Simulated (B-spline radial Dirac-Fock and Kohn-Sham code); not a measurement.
The computed values come from an atomic code on a B-spline grid: a relativistic independent-particle model: LDA orbitals of the hole state, radiative multipoles to third order, Auger rates from the Coulomb interaction with a continuum orbital, Dirac-Fock energies. Free neutral atoms.

Q: Order these holes by natural width, smallest first.
A. Es L2 (2p1/2)
B. Rf K (1s)
C. Es K (1s)
D. Cm M4 (3d3/2)
E. Rn L2 (2p1/2)

A: D (4.27 eV), E (6.85 eV), A (12.0 eV), C (124 eV), B (150 eV).
